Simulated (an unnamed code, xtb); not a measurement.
# Two isomers of C5H3F2N

Structure I is `Fc1ccncc1F`, a singlet and structure II is `Fc1cncc(F)c1`, a singlet. Both are isolated molecules in the gas phase, relaxed with B3LYP-D3(BJ)/def2-SVP.

I (Å):

```xyz
11

C    -0.3525   -1.2187    0.7617
C     0.8960   -1.2393    1.3725
C     1.0076   -0.6920    2.6553
C    -1.2122   -0.1379    2.7270
C    -1.4299   -0.6570    1.4515
F    -0.5343   -1.7203   -0.4556
F    -2.6389   -0.6225    0.8929
N    -0.0173   -0.1542    3.3189
H     1.7500   -1.6736    0.8500
H     1.9782   -0.6936    3.1624
H    -2.0582    0.3024    3.2667
```

II (Å):

```xyz
11

C    -0.6254   -1.3680    0.7573
C     0.7308   -1.5884    1.0117
C     0.6390   -0.2946    2.9108
C    -0.7198   -0.0382    2.7092
C    -1.3860   -0.5778    1.6134
F    -1.1964   -1.9197   -0.3155
F    -1.3844    0.7305    3.5745
N     1.3386   -1.0563    2.0711
H     1.3165   -2.2123    0.3290
H     1.1498    0.1370    3.7776
H    -2.4458   -0.3916    1.4354
```

Runs give these differences E(II) − E(I): GFN2-xTB −2.79 kcal/mol; HF/STO-3G −1.64 kcal/mol (at GFN2-xTB geometries); r2SCAN-D4/def2-SVP −2.37 kcal/mol (at GFN2-xTB geometries).

Task: Estimate E(II) − E(I) at the level CCSD(T)/def2-SVP + ΔMP2/def2-TZVPP.

Result: Calculated at CCSD(T)/def2-SVP + ΔMP2/def2-TZVPP: E(II) − E(I) = −1.65 kcal/mol, so structure II lies lower.

Level by level:

```tsv
level	geometry	E(II) − E(I) (kcal/mol)	departure from the last row (kcal/mol)	job, with rough time for the two
GFN2-xTB	GFN2-xTB	−2.79	−1.14	optimisation
HF/STO-3G	GFN2-xTB	−1.64	+0.02	single point, 0.58 s
r2SCAN-D4/def2-SVP	GFN2-xTB	−2.37	−0.72	single point, 6.6 s
B3LYP-D3(BJ)/def2-SVP	B3LYP-D3(BJ)/def2-SVP	−2.13	−0.48	optimisation, 38 s
HF/def2-SVP	B3LYP-D3(BJ)/def2-SVP	−1.61	+0.04	part of the CCSD(T) run
MP2/def2-SVP	B3LYP-D3(BJ)/def2-SVP	−2.34	−0.69	part of the CCSD(T) run
CCSD(T)/def2-SVP	B3LYP-D3(BJ)/def2-SVP	−2.00	−0.35	single point
CCSD(T)/def2-SVP + ΔMP2/def2-TZVPP	B3LYP-D3(BJ)/def2-SVP	−1.65		single point, 2.2 min
```

As drawn, both hold the same kinds of bond in the same numbers.

The levels shown agree on the order. The largest departure from CCSD(T)/def2-SVP + ΔMP2/def2-TZVPP is that of GFN2-xTB, 1.14 kcal/mol. The last row adds to CCSD(T) the change of the MP2 difference between the two basis sets, here +0.35 kcal/mol.

With thermal terms from frequencies at re-optimised GFN2-xTB minima (ideal gas, soft modes damped towards free rotors, one conformer each, 298.15 K, 1 atm): on the last row, ΔE + ΔZPE = −1.72, ΔH = −1.74, ΔG = −1.30 kcal/mol.

The correlated steps freeze 8 core orbitals. Programs: unnamed code, xtb 6.7.1; the last row on 2 threads of Arm Neoverse V1 on a shared host.
